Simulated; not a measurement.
Compare A (`CO[SiH](F)[SeH]`) with its isomer B (`OC(F)([SiH3])[SeH]`).

Program: an electronic-structure code. Geometries: PBE0-D4/def2-TZVP. ΔE: electronic, gas phase. CBS: MP2 limit from def2 TZ/QZ plus the TZ coupled-cluster correction, frozen cores. DFT in def2-TZVPP. B3LYP here is the variant with VWN-RPA as its local correlation; programs differ in this. For Se outer-core shells are correlated without core-valence functions, which leaves a few kJ/mol of doubt a bond. Scalar relativity is left out up to krypton. Each species was taken in one conformer, which may not be the lowest.

A:

Z-matrix (Å, degrees):
```
C
O 1 1.412
H 1 1.094 2 111.3
H 1 1.094 2 111.1 3 121.4
H 1 1.090 2 107.8 3 -119.6
Si 2 1.621 1 126.2 3 -51.4
Se 6 2.264 2 112.7 1 55.0
F 6 1.586 2 104.4 1 176.0
H 6 1.479 2 113.4 1 -65.9
H 7 1.470 6 91.9 2 51.8
```

B:

```xyz
10

O    -0.161    1.823   -0.197
C     0.245    0.605    0.299
F     0.134    0.609    1.681
Si   -0.712   -0.904   -0.384
Se    2.149    0.504   -0.202
H    -1.118    1.897   -0.107
H    -0.165   -2.143    0.218
H    -0.585   -0.918   -1.859
H    -2.144   -0.735   -0.004
H     2.357   -0.738    0.554
```

(1) Which is lower in electronic energy at CCSD(T)/CBS, and by how much? (Best estimate.)

(2) Give E(B) − E(A) in kJ/mol with CCSD(T)/def2-SVP, B2PLYP, CCSD/def2-TZVPP, MP2/def2-TZVPP, B3LYP, BLYP-D4, CCSD(T)/def2-TZVPP. (Best estimate.)

(3) Does the order hold for the free energy at 298.15 K (harmonic terms from PBE0-D4)? (Best estimate.)

Largest T1 diagnostic: 0.012.

## Answers

(1) Computed: A, by 427.2 kJ/mol.

(2) The program gave: CCSD(T)/def2-SVP 383.7, B2PLYP 425.4, CCSD/def2-TZVPP 427.0, MP2/def2-TZVPP 433.8, B3LYP 417.6, BLYP-D4 397.9, CCSD(T)/def2-TZVPP 419.3. None reverses the order clearly.

(3) The calculation gave: Yes: G(B) − G(A) = +413.1 kJ/mol, for one conformer each.

At CCSD(T), def2-SVP lies −43.5 kJ/mol from the extrapolated value and def2-TZVPP −7.9 kJ/mol. From BLYP to BHLYP (50 % exact exchange), in def2-TZVPP and without D4, E(B) − E(A) moves by +36.7 kJ/mol.

Wall times of runs on species here (10 atoms): BLYP-D4/def2-TZVPP single point (2 runs), 1.5 to 3 s each; PBE0-D4/def2-TZVPP single point (2 runs), 2.4 to 3.8 s each; CCSD(T)/def2-SVP single point (2 runs), 6 to 9.5 s each; PBE0-D4/def2-TZVP relaxation (2 runs), 38 to 42 s each; PBE0-D4/def2-TZVP vibrational analysis (2 runs), 2 to 2.7 min each; CCSD(T)/def2-TZVPP single point (2 runs), 2.3 to 3.1 min each. They ran on 4 threads of Intel Xeon Platinum 8488C or virtual AMD Turin. The hosts were shared, and the program was a development build.
